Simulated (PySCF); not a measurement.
Here is a job for PySCF.
```python
from pyscf import gto, scf, cc

mol = gto.Mole()
mol.atom = '''
    C     0.00239539   -0.05738577   -1.17430271
    C    -0.00030500   -0.00940597    0.17345626
    N    -0.00297384    0.15282315    1.34104101
    H     0.92298158   -0.33199703   -1.68935248
    H    -0.91470705   -0.33701456   -1.69285587
'''
mol.basis = 'def2-svp'
mol.charge = -1
mol.verbose = 5
mol.build()

mf = scf.RHF(mol)
mf = mf.density_fit(auxbasis='def2-universal-jkfit')
mf.kernel()

mycc = cc.CCSD(mf)
mycc.kernel()
print('E(CCSD) = %.10f' % mycc.e_tot)
```

Problem. What does this run give for the SCF-reference Mulliken (on the basis functions themselves) charges in atom order, total energy, SCF-reference HOMO-LUMO gap, MP2 correlation energy?

Solution. 
* **SCF-reference Mulliken (on the basis functions themselves) charges in atom order**: C1 -0.51, C2 -0.01, N3 -0.42, H4 -0.03, H5 -0.03
* **total energy**: -131.636301 Ha
* **SCF-reference HOMO-LUMO gap**: 12.27 eV (set largely by the basis: def2-SVP has no diffuse functions, so the empty level of this anion lies much too high)
* **MP2 correlation energy**: -0.4302 Eh
